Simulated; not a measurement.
Reactions of CH₈B₂Si, SMILES `BC(B)[SiH3]`.

Computed with an electronic-structure code on PBE0-D4/def2-TZVP structures; ΔE is electronic, products minus reactants. CCSD(T)/CBS is the MP2 limit (def2-TZVPP, def2-QZVPP) plus CCSD(T) − MP2 in def2-TZVPP, frozen cores. This one scheme is used for every species. DFT in def2-TZVPP. For Ge, Se outer-core shells are correlated without core-valence functions, which leaves a few kJ/mol of doubt a bond. Scalar relativity is left out up to krypton. Each species was taken in one conformer, which may not be the lowest. Close contacts that the SMILES don't draw, and that count in the energies: Se···B 2.25 Å in `B[SiH](F)[SeH]`.

```csv
reaction,PBE0-D4 (kcal/mol)
`BC(B)[SiH3]` + CH₄ → `BC(B)C` + SiH₄,21.4
`BC(B)[SiH3]` + `F[SiH](F)[SeH]` → `B[SiH](F)[SeH]` + `BC(F)[SiH3]`,66.6
`BC(B)[SiH3]` + HCl → `BC([SiH3])Cl` + BH₃,29.7
`BC(B)[SiH3]` + `OBF` → `BOBF` + `BC[SiH3]`,-16.9
`BC(B)[SiH3]` + `C[N](C)[GeH3]` → `BN(C)C` + `B[CH]([SiH3])[GeH3]`,-31.3
`BC(B)[SiH3]` + `[SiH3]N[SiH2]Cl` → `BN([SiH3])[SiH2]Cl` + `BC[SiH3]`,-19.4
`BC(B)[SiH3]` + `CC(C)=CF` → `BC/C(C)=C\F` + `BC[SiH3]`,7.1
`BC(B)[SiH3]` + `BNC` → `BN[SiH3]` + `BC(B)C`,-4.5
`BC(B)[SiH3]` + `OC(F)Cl` → `BOC(F)Cl` + `BC[SiH3]`,-19.5
`BC(B)[SiH3]` + `FC1C=N1` → `BC1C=N1` + `BC(F)[SiH3]`,18.7
```

Problem. Give the CCSD(T)/CBS values in the same order. (An estimate is asked.)

Solution. Computed: 20.9, 74.5, 28.3, -18.8, -32.2, -20.5, 7.8, -6.8, -21.4, 17.7 kcal/mol.

Largest T1 diagnostic: 0.013, for `BOBF`.

Wall-clock times of runs on species here (2 to 14 atoms): PBE0-D4/def2-TZVPP single point (26 runs), 0.2 to 7.5 s each; MP2/def2-QZVPP single point (21 runs), 4.6 to 55 s each; PBE0-D4/def2-TZVP relaxation (26 runs), 0.65 to 96 s each; PBE0-D4/def2-TZVP vibrational analysis (22 runs), 1.5 s to 5 min each. They ran on 2 to 4 threads of various AMD EPYC, Arm Neoverse and Intel Xeon processors (where recorded). Some hosts were shared with other jobs. The program was a development build.
